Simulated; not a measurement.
Consider the formal exchange of groups at the Sn–C bond: `[BH2][SnH2][C]#C` + `COC=N` → `[BH2][SnH2][CH3]` + `C#COC=N`.

Computed with an electronic-structure code on PBE0-D4/def2-TZVP structures; ΔE is electronic, products minus reactants. CCSD(T)/CBS adds triple-zeta CCSD(T) − MP2 to the extrapolated MP2 energy (def2 sets, frozen cores). DFT in def2-TZVPP. B3LYP here is the variant with VWN-RPA as its local correlation; programs differ in this. Elements past krypton have def2 core potentials. For Sn outer-core shells are correlated without core-valence functions, which leaves a few kJ/mol of doubt a bond. One conformer a species, not always the lowest.

CCSD(T)/CBS gives +68.1 kJ/mol.

(1) Another level gave +72.6 kJ/mol. Which?
A. PBE/def2-TZVPP
B. CCSD/def2-TZVPP
C. LDA (SPW92)/def2-TZVPP
D. B3LYP-D4/def2-TZVPP

Largest T1 diagnostic among the species: 0.015.

Answers

(1) B. CCSD/def2-TZVPP 72.6, LDA (SPW92) 39.0, PBE 47.6, B3LYP-D4 59.0 kJ/mol.

From r2SCAN to r2SCAN0 (25 % exact exchange), in def2-TZVPP and without D4, ΔE moves by +3.2 kJ/mol. In def2-TZVPP, CCSD(T) changes the Hartree–Fock value by −13.7 kJ/mol (the triples alone add −2.0 kJ/mol) and MP2 changes it by −14.9 kJ/mol.

CCSD(T)/CBS has its own doubt, a few kJ/mol and more with outer-core shells, so smaller differences from it don't rank the levels.

Wall-clock times of runs on species here (8 to 10 atoms): PBE0-D4/def2-TZVPP single point (4 runs), 2.6 to 3.2 s each; B3LYP-D4/def2-TZVPP single point (4 runs), 3.4 to 5 s each; CCSD(T)/def2-TZVPP single point (4 runs), 76 s to 2 min each; PBE0-D4/def2-TZVP vibrational analysis (4 runs), 98 s to 2.4 min each. They ran on 2 threads of Arm Neoverse V1 or Arm Neoverse V2. The hosts were shared, and the program was a development build.
